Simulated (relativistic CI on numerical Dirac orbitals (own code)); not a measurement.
## What each ingredient does to the levels of Mc LXXVIII

Base calculation: Dirac-Coulomb-Breit CI, orbitals from a KLI potential per configuration, model QED (radiative potential, 1s self-energy scaled to tabulated hydrogen-like ionisation energies up to Z = 110 and extrapolated), unscaled Slater integrals.

Configuration list (outside the closed core [Ar] 3d10): 4s2 4p6 4d2, 4s2 4p6 4d 4f, 4s2 4p5 4d3, 4s2 4p5 4d2 4f, 4s 4p6 4d3, 4s 4p6 4d2 4f, 4s2 4p6 4f 5s, 4s2 4p6 4d 5s, 4s2 4p6 4d 5p, 4s2 4p6 4f2, 4s2 4p5 4f3, 4s 4p6 4f3, 4s2 4p6 4f 5p, 4s2 4p5 4f2 5p, 4s 4p6 4f2 5p. Double excitations out of closed p, d and f shells are left out; levels of such configurations are missing from the list, as are those of other unlisted configurations, and high levels can miss mixing partners.

The lowest level and the first level of each name with at least 55 % of one term (blank where a level has no safe partner in the second run):

```tsv
Level	Base (eV)	Shift (eV)
4s2 4p6 4d2 3F_2	0.000	0.000
4s2 4p6 4d2 3P_0	17.769	-0.002
4s2 4p6 4d2 3F_3	181.866	+0.002
4s2 4p6 4d2 1G_4	192.438	0.000
4s2 4p6 4d2 3P_1	192.512	+0.001
4s2 4p6 4d2 3F_4	369.671	+0.003
4s2 4p6 4d2 1S_0	393.797	+0.001
4s2 4p6 4d 4f 3H°_4	552.653	-0.456
4s2 4p6 4d 4f 3H°_5	627.567	-0.464
4s2 4p5 4d3 3I°_7	694.423	-0.419
```

At this charge energies of transitions that change n are usually good to better than 1 %, and those within a shell (Δn = 0) to a few per cent.

**Question.** One thing was changed in a second run, which moved the levels as shown. Which?
A. QED terms removed
B. only the first 3 configurations
C. Breit term removed
D. one mean potential for all configurations
E. configuration mixing switched off

**Answer.** D. One mean potential for all configurations. One potential for all configurations removes the relaxation of the orbitals, which moves whole configurations and changes the integrals a little.

LS names give the leading component of a level, which can be under half, so a name can repeat, a term be missing and a line seem to break the LS rules.

Of two timed runs behind this, the shorter needed 1 s of wall time and the longer 1.4 s, on one thread of Arm Neoverse V1. The hosts were shared with other jobs.
